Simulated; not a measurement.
Single points on Cu(PH3)Ph (C6H8CuP).

```yaml
crystal:
  periodic: [false, false, false]
  atoms:
    - {symbol: Cu, position_ang: [-0.008358, -0.018566, 1.776378]}
    - {symbol: P, position_ang: [-0.016948, -0.058147, 3.961276]}
    - {symbol: H, position_ang: [-0.955561, -0.874477, 4.651338]}
    - {symbol: H, position_ang: [-0.242166, 1.135274, 4.702493]}
    - {symbol: H, position_ang: [1.142851, -0.486993, 4.664335]}
    - {symbol: C, position_ang: [0.000435, 0.006910, -0.119581]}
    - {symbol: C, position_ang: [-1.192422, -0.072732, -0.873752]}
    - {symbol: C, position_ang: [-1.193915, -0.056042, -2.273601]}
    - {symbol: C, position_ang: [0.012110, 0.041990, -2.974519]}
    - {symbol: C, position_ang: [1.212336, 0.122757, -2.261530]}
    - {symbol: C, position_ang: [1.199411, 0.105028, -0.861755]}
    - {symbol: H, position_ang: [-2.159486, -0.150797, -0.361017]}
    - {symbol: H, position_ang: [-2.140667, -0.119863, -2.821467]}
    - {symbol: H, position_ang: [0.016608, 0.055349, -4.069296]}
    - {symbol: H, position_ang: [2.163526, 0.199911, -2.799913]}
    - {symbol: H, position_ang: [2.162245, 0.170378, -0.339386]}
basis:
  gaussian: {orbitals: 6-31G}
hamiltonian: {xc: hf}
scf: {omitted_lower_state_checks: [starts]}
output: {orbitals: {seedname: orbitals}}
```

The file start.molden holds the orbitals of an earlier run on this structure, at another level or in another basis.

```sh
$ dft run in.yaml --threads 4 --pin off --events-out ev --progress --plain --max-ram 4787MiB
```

Shortened log:

```
Functional definition: HF
1441 factors; integrals over basis functions are off by at most 2.4e-4 eV
mean field evaluation 1: about -60158.3824 eV, gradient 6.1e1 eV
mean field evaluation 2: about -60158.3959 eV, gradient 6.1e1 eV
mean field evaluation 4: about -60165.4372 eV, gradient 7.0e0 eV
mean field evaluation 8: about -60165.6488 eV, gradient 2.8e-1 eV
mean field -60165.64971697 eV, -2211.0468453565 hartree, gradient 1.3e-5 eV, S^2 0.000000; 0 other end points of the search recorded, 0 dependent functions left out
reference -60165.64971697 eV, -2211.0468453565 hartree; 44, 44 occupied and 68, 68 virtual orbitals, 1441 factors
Total energy: -60165.64971697 eV, -2211.0468453565 hartree
Checks for a lower state left out: starts
```

It took 1.1 s on 4 threads of Intel Xeon on a shared host.

First input, but with `gaussian: {orbitals: def2-TZVP, initial_orbitals: start.molden}`, `hamiltonian: {xc: pbe, dispersion: d4}` (abridged; 4.1 s):

```
Functional definition: PBE
mean field -60265.46714262 eV, -2214.7150680906 hartree, gradient 1.1e-5 eV, S^2 0.000000
Total energy: -60265.93925698 eV, -2214.7324179733 hartree
Checks for a lower state left out: starts
```

The first input with `gaussian: {orbitals: def2-SVP, initial_orbitals: start.molden}`, `hamiltonian: {xc: pbe, dispersion: d4}` (abridged; 2 s):

```
Functional definition: PBE
mean field -60248.60042282 eV, -2214.0952275705 hartree, gradient 1.5e-5 eV, S^2 0.000000
Total energy: -60249.07252889 eV, -2214.1125771484 hartree
Checks for a lower state left out: starts
```

First input, but with `gaussian: {orbitals: def2-TZVP, initial_orbitals: start.molden}`, `correlation: {method: mp2, frozen_orbitals: {C: 1, Cu: 9, H: 0, P: 5}}` and without the key `hamiltonian` (abridged; 9.5 s):

```
Functional definition: HF
mean field -60180.54940017 eV, -2211.5943986146 hartree, gradient 4.9e-6 eV, S^2 0.000000; unrestricted orbitals would lower it
20 core orbitals not correlated: weight in the atoms' cores, before any rotation towards them, 1.000 or more for the frozen orbitals, at most 0.000 for the correlated occupied ones
second order -42.66556523 eV of doubles, -0.00000000 eV of singles
Total energy: -60223.21496540 eV, -2213.1623292171 hartree
Checks for a lower state left out: starts
```

As the first input, with `gaussian: {orbitals: def2-TZVPD, initial_orbitals: start.molden}`, `hamiltonian: {xc: pbe0, dispersion: d4}` (abridged; 11 s):

```
Functional definition: PBE0
mean field -60266.67826379 eV, -2214.7595759724 hartree, gradient 2.4e-5 eV, S^2 0.000000
Total energy: -60267.07982265 eV, -2214.7743329884 hartree
Checks for a lower state left out: starts
```

Geometry: r2SCAN-D4/def2-SVP.

The 6-31G sets use Cartesian d functions. Correlated methods freeze 20 core orbitals. The restricted singlet is unstable towards broken spin symmetry in Hartree–Fock (as tested in another run); at HF/6-31G, PBE-D4/def2-TZVP, PBE-D4/def2-SVP, PBE0-D4/def2-TZVPD this wasn't settled. At MP2/def2-TZVP the restricted singlet (for correlated methods, its reference) is unstable: a solution with broken spin symmetry lies lower.
